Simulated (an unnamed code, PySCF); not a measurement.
Energy difference R1 → P1, each structure at its B3LYP-D3(BJ)/def2-TZVP stationary point, reached from a drawn start; harmonic modes at that level show minima.
R1, ClGeH7OSi (SMILES Cl.[SiH3][O][GeH3]) (charge 0, multiplicity 1):
```xyz
11

Si     1.6298    -0.1696    -0.2207
O      0.0388     0.0667     0.1571
Ge    -1.4837    -0.2647    -0.7561
H      1.9849     0.5943    -1.4406
H      2.4284     0.3012     0.9283
H      1.8883    -1.6077    -0.4710
H     -1.5266    -1.7744    -1.0356
H     -2.6008     0.1990     0.1792
H     -1.4186     0.5479    -2.0580
Cl    -0.6369     1.3130     2.9336
H     -0.3036     0.7944     1.7836
```
P1, ClGeH7OSi (SMILES [OH][GeH3].[SiH3]Cl) (charge 0, multiplicity 1, Z-matrix in Å and degrees):
```
O
H 1 0.9639
Ge 1 1.7974 2 112.12
H 3 1.5324 1 103.91 2 -177.67
H 3 1.5404 4 111.60 1 -118.07
H 3 1.5408 4 111.64 5 -123.83
Cl 2 2.6356 1 125.39 3 90.62
Si 7 2.0821 2 81.72 1 24.41
H 8 1.4711 7 108.81 2 55.02
H 8 1.4725 9 112.33 7 120.35
H 8 1.4773 9 110.57 10 123.32
```

P less R. No zero-point or thermal terms; no spin–orbit coupling. One arrangement of each flexible species, with no search for the lowest. No counterpoise correction.

Cores are frozen in the correlated methods. In cc and def2 sets filled d and f shells under p-block atoms count as core. CBS: X⁻³ extrapolation of the correlation energy, Hartree–Fock from the larger set.

Codes used: unnamed code; PySCF for the D3/D4 terms. All values are computed, each at the level named.

### Question
What reaction energy does MP2/CBS(def2-TZVPPD, def2-QZVPPD) + ΔCCSD(T)/def2-TZVPPD give?

### Answer
16 kJ/mol

### Question
What reaction energy does BHLYP-D3(BJ)/def2-TZVPPD give?

### Answer
20 kJ/mol

### Question
What is the computed reaction energy (BLYP-D3(BJ)/def2-TZVPPD)?

### Answer
16 kJ/mol
